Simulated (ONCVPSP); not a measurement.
# What one change does to a pseudopotential (protactinium (Pa), ONCV)

ONCVPSP 4.0.1 input, shortened (lines: element, Z, core and valence counts, functional; n l f; lmax; l rc ep ncon nbas qcut; lloc lpopt rc5 dvloc0; l nproj debl; icmod fcfact rcfact), PBE, scalar-relativistic:

```
  Pa 91.00   13    5        4      upf
    1    0    2.00
    2    0    2.00
    2    1    6.00
    3    0    2.00
    3    1    6.00
    3    2   10.00
    4    0    2.00
    4    1    6.00
    4    2   10.00
    4    3   14.00
    5    0    2.00
    5    1    6.00
    5    2   10.00
    5    3    2.00
    6    0    2.00
    6    1    6.00
    6    2    1.00
    7    0    1.50
    3
    0    2.30    0.00    4    7    6.30
    1    3.10    0.00    4    8    3.90
    2    2.75    0.00    3    8    3.80
    3    2.05    0.00    3    7    8.50
    4    5    1.95    4.00
    0    2    3.10
    1    1    1.70
    2    2    0.50
    3    2    1.40
    3    5.25    1.30
```

Change: f: rc 2.7.

Cutoffs: the cutoffs (Ha) at which the residual kinetic energy of the hardest occupied pseudo-wave falls to 1 and 0.1 mHa per electron; they do not see the model core or the augmentation charge, which bear on the density cutoff. Errors are all-electron minus pseudo energies relative to the spin-unpolarised reference configuration.

**Question.** Predict the effect on cutoff, ghosts and configuration errors.

**Answer.** The potential gets softer (27 Ha and 31 Ha → 21 Ha and 24 Ha); the errors of the 3 common tests hardly move; neither file shows a bound ghost. A larger radius leaves more room for a smooth pseudo-wave, so fewer plane waves are needed.

```tsv
quantity	base	changed
cutoff, loose	27 Ha	21 Ha
cutoff, tight	31 Ha	24 Ha
loose cutoff by channel	s 12 Ha, p 4.7 Ha, d 4.5 Ha, f 27 Ha	s 12 Ha, p 4.7 Ha, d 4.5 Ha, f 21 Ha
bound ghosts	none	none
GHOST(+) flags under 300 eV	none	none
tests with a reliable result	3 of 4	3 of 4
error for 5f2 6s2 6p6 6d1 7s2, meV [ΔE -2.67 eV]	+1.6	+1.5
error for 5f2 6s2 6p6 6d1 7s1, meV [ΔE 3.91 eV]	-2.0	-2.1
error for 5f2 6s2 6p6 6d1 7s0, meV [ΔE 15.74 eV]	-6.7	-6.9
s: phases at 2.33 bohr within 0.05 rad from the reference energy up to (Ha; the scan ends near 5)	to the end of the scan	to the end of the scan
p: phases at 3.14 bohr within 0.05 rad from the reference energy up to (Ha; the scan ends near 5)	-0.2	-0.2
d: phases at 2.79 bohr within 0.05 rad from the reference energy up to (Ha; the scan ends near 5)	1.8	1.8
rms error of d²Exc/dni dnj with the model core, mHa	1.61	1.92
```

Cost: of two timed runs behind this, the shorter took 6.4 s of wall time and the longer 6.5 s, on one thread (processor not recorded).
